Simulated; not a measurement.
The nuclear charge of neutral copernicium is varied continuously with 112 electrons held in [Rn] 5f14 6d10 7s2 (a fixed model configuration). Method: scalar-relativistic Kohn-Sham, SCAN, spin-unpolarised, spherical densities, finite nucleus; meta-GGA in the generalised Kohn-Sham scheme; Fermi nuclear charge, rms radius 6.07 fm (estimated from 0.836 A^(1/3) + 0.57 fm); computed with a radial shooting solver on a logarithmic mesh with Libxc functionals. By the Hellmann-Feynman theorem dE/dZ = E(electron-nucleus)/Z, the electronic potential at the nucleus (averaged over a nucleus of fixed radius). The scalar-relativistic energy here is not variational (the density holds large components alone), so the two differ by a part that grows with Z.

Z      E (hartree)  E(electron-nucleus)/Z (hartree)  HOMO  e(HOMO) (eV)  <r> HOMO (bohr)
111.8  -46688.7335                         -1112.29    6d        -6.289            1.781
111.9  -46802.3314                         -1114.36    6d        -7.310            1.765
112    -46916.1460                         -1116.44    6d        -8.353            1.750
112.1  -47030.1779                         -1118.52    6d        -9.418            1.735
112.2  -47144.4273                         -1120.61    6d       -10.505            1.721
112.3  -47258.8950                         -1122.70    6d       -11.612            1.707
112.4  -47373.5812                         -1124.80    6d       -12.740            1.694
112.5  -47488.4866                         -1126.90    6d       -13.888            1.681

The central difference of E at Z = 112 is -1139.232 hartree, to compare with the third column; the second derivative is -21.7 hartree.

Timing: 8 timed runs behind this took 0.17 s of wall time each, on one thread (processor not recorded).
